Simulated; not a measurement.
`C#CO[CH2][AlH][CH3]` + CH₃SH → `[CH3][AlH][S]C` + `C#COC`  (ligand exchange at the Al–C bond)

Computed with an electronic-structure code on PBE0-D4/def2-TZVP structures; ΔE is electronic, products minus reactants. CBS: MP2 limit from def2 TZ/QZ plus the TZ coupled-cluster correction, frozen cores. This one scheme is used for every species. DFT in def2-TZVPP. B3LYP here is the variant with VWN-RPA as its local correlation; programs differ in this. Each species was taken in one conformer, which may not be the lowest.

(1) Is it downhill or uphill in electronic energy at CCSD(T)/CBS, and by how much? (Estimate.)

(2) What do these levels give: PBE-D4, PBE0-D4, B2PLYP, PBE, r2SCAN, PBE0, B3LYP, HF/def2-TZVPP, SCS-MP2/def2-TZVPP, HF/def2-QZVPP, MP2/def2-QZVPP, CCSD/CBS(def2)? (An estimate is asked.)

Largest T1 diagnostic among the species: 0.013.

Answers

(1) The program gave: Downhill: ΔE = -99.7 kJ/mol.

(2) The calculation gave: PBE-D4 -93.0, PBE0-D4 -96.0, B2PLYP -105.8, PBE -95.6, r2SCAN -94.4, PBE0 -98.2, B3LYP -108.5, HF/def2-TZVPP -122.7, SCS-MP2/def2-TZVPP -102.1, HF/def2-QZVPP -121.9, MP2/def2-QZVPP -101.6, CCSD/CBS(def2) -104.3 kJ/mol.

In def2-TZVPP, CCSD(T) changes the Hartree–Fock value by +25.6 kJ/mol (the triples alone add +4.6 kJ/mol) and MP2 changes it by +22.3 kJ/mol. The D4 term adds +4.2 kJ/mol with B3LYP and +2.2 kJ/mol with PBE0; it sums over pairs of atoms, weighted by their polarisabilities, and B3LYP, whose exchange is more repulsive, gets the larger term.

Wall-clock times of runs on species here (6 to 13 atoms): PBE-D4/def2-TZVPP single point (4 runs), 0.4 to 5.5 s each; MP2/def2-QZVPP single point (2 runs), 35 to 40 s each; PBE0-D4/def2-TZVP relaxation (4 runs), 2.7 s to 2 min each; CCSD(T)/def2-TZVPP single point (4 runs), 1.4 s to 17 min each. They ran on 2 to 4 threads of Arm Neoverse V1 or Intel Xeon 6975P-C (where recorded). Some hosts were shared, and the program was a development build.
